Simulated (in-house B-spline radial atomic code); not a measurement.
**Removing one electron from Pa VI (Pa5+)**

Closed shell [Xe] 4f14 5d10 6s2 6p6. Computed with an all-electron radial atomic-structure program (B-spline basis): Koopmans values of Dirac-Hartree-Fock plus a diagonal self-energy, in second order or with its direct term screened (direct RPA, with the hole-particle interaction, or full time-dependent Hartree-Fock), linearised in energy; no-pair Dirac-Coulomb Hamiltonian, finite nucleus. Shifts add to the Koopmans value (the ΔSCF shift is orbital relaxation alone); the final value takes TDHF screening with Breit and QED.

Command:
```bash
python run_mb.py task.json out
```
Settings (nuclear radius in fm, box in bohr, cutoff in hartree):
```
basis_form          2
Z                   91
core_configuration  [Xe] 4f14 5d10 6s2 6p6
rms_radius          5.69952
mass_number         231
speed_of_light      137.036
box_radius          10.79
lmax                7
intervals           61
virtual_cutoff      33124.0
```

Cost of the run: 120 s on 1 thread of Intel(R) Xeon(R) Platinum 8488C, with other jobs on the host.

Energies in eV:

```
subshell  Koopmans  ΔSCF shift  second order  direct RPA  hole-particle   TDHF  Breit + QED  final
   6p3/2     73.02      -0.450             ?           ?              ?      ?            ?      ?
   6p1/2     83.61      -0.611         0.566       0.711          0.208  0.226       -0.149  83.69
```

What does the self-energy do to 6p3/2?

It shifts the removal energy by 0.985 eV in second order, 0.767 with direct RPA, 0.708 with the hole-particle term and 0.765 with TDHF screening (quasi-particle weight 0.965); Breit and QED add -0.038 eV. The final value is 73.75 eV, against 72 ± 2 eV (NIST, tabulated theory).
